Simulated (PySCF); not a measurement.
Molecule: SMILES C[O][GeH2][CH3], C2H8GeO.

Molfile (atoms numbered from 1):
```
C2H8GeO
     RDKit          3D

 12 11  0  0  0  0  0  0  0  0999 V2000
    2.1037    0.7205   -0.2927 C   0  0  0  0  0  0  0  0  0  0  0  0
    0.7116    0.8273   -0.2663 O   0  0  0  0  0  0  0  0  0  0  0  0
   -0.2748   -0.5414    0.3201 Ge  0  0  0  0  0  4  0  0  0  0  0  0
   -2.1098    0.0502    0.1486 C   0  0  0  0  0  0  0  0  0  0  0  0
    2.4576   -0.1056   -0.9416 H   0  0  0  0  0  0  0  0  0  0  0  0
    2.5234    1.6578   -0.6926 H   0  0  0  0  0  0  0  0  0  0  0  0
    2.5405    0.5633    0.7138 H   0  0  0  0  0  0  0  0  0  0  0  0
    0.1252   -0.8370    1.7852 H   0  0  0  0  0  0  0  0  0  0  0  0
    0.0396   -1.7766   -0.5573 H   0  0  0  0  0  0  0  0  0  0  0  0
   -2.3277    0.2869   -0.9023 H   0  0  0  0  0  0  0  0  0  0  0  0
   -2.8022   -0.7339    0.4879 H   0  0  0  0  0  0  0  0  0  0  0  0
   -2.2693    0.9529    0.7547 H   0  0  0  0  0  0  0  0  0  0  0  0
  1  2  1  0
  2  3  1  0
  3  4  1  0
  1  5  1  0
  1  6  1  0
  1  7  1  0
  3  8  1  0
  3  9  1  0
  4 10  1  0
  4 11  1  0
  4 12  1  0
M  END
```

Geometry PBE0-D3(BJ)/def2-SVP throughout; GIAO in PySCF, gas phase, one conformer, non-relativistic; equivalent atoms averaged; functional PBE0.

**Question.** How do the shifts δ (against TMS, H2O, GeMe4 at the same level) depend on the basis set? (ppm; last column core-seconds on shared hosts with different chips, so compare them loosely)

**Answer.** 
```tsv
basis set	functions	C1	C4	O2	Ge3	H8/H9	H5/H6/H7	H10/H11/H12	core-s
STO-3G	41	49.5	-6.5	-104.5	34.0	2.09	1.68	0.17	2.9
pcSseg-0	68	60.0	-2.8	-16.3	20.7	5.58	3.80	0.36	5.3
6-31G	70	53.6	-0.7	-16.1	49.4	5.30	3.67	0.56	5.6
6-31G*	90	53.9	-0.9	-8.3	25.3	5.32	3.49	0.41	7.1
cc-pVDZ	109	53.9	-2.0	7.4	-0.7	4.97	3.49	0.38	9.3
def2-SVP	114	53.2	-2.7	6.4	-9.7	4.96	3.40	0.39	8.5
pcSseg-1	132	56.7	-3.3	-1.0	5.8	4.94	3.58	0.45	13
aug-cc-pVDZ	177	53.8	-2.8	0.7	-16.9	5.23	3.67	0.44	19
def2-TZVP	189	56.2	-4.1	-0.5	8.6	5.20	3.55	0.31	18
cc-pVTZ	245	55.7	-3.5	1.0	12.1	5.03	3.55	0.37	32
pcSseg-2	283	58.1	-3.6	-3.3	5.4	5.00	3.59	0.40	38
```

**Question.** Which nucleus moves most, in ppm?

**Answer.** O2 (oxygen bonded to C, Ge): from -104.5 ppm with STO-3G to 7.4 ppm with cc-pVDZ. The smallest spread is 0.39 ppm, at H10/H11/H12. Proton shifts span only some 12 ppm, so a few tenths of a ppm matter as much there as several ppm in carbon.

**Question.** Taking the largest basis, pcSseg-2 (283 functions), as the yardstick, rank the others by their worst heavy-atom deviation.

**Answer.** pcSseg-1 2.3 ppm (132 functions), def2-TZVP 3.2 ppm (189 functions), cc-pVTZ 6.7 ppm (245 functions), cc-pVDZ 10.7 ppm (109 functions), def2-SVP 15.0 ppm (114 functions), pcSseg-0 15.4 ppm (68 functions), 6-31G* 20.0 ppm (90 functions), aug-cc-pVDZ 22.3 ppm (177 functions), 6-31G 44.0 ppm (70 functions), STO-3G 101.1 ppm (41 functions).

Relativistic effects, spin–orbit coupling among them, are left out; they matter for Ge and for the light atoms bonded to it.

A small basis that lands close on one nucleus may do so by chance; judge by the trend and by all nuclei.
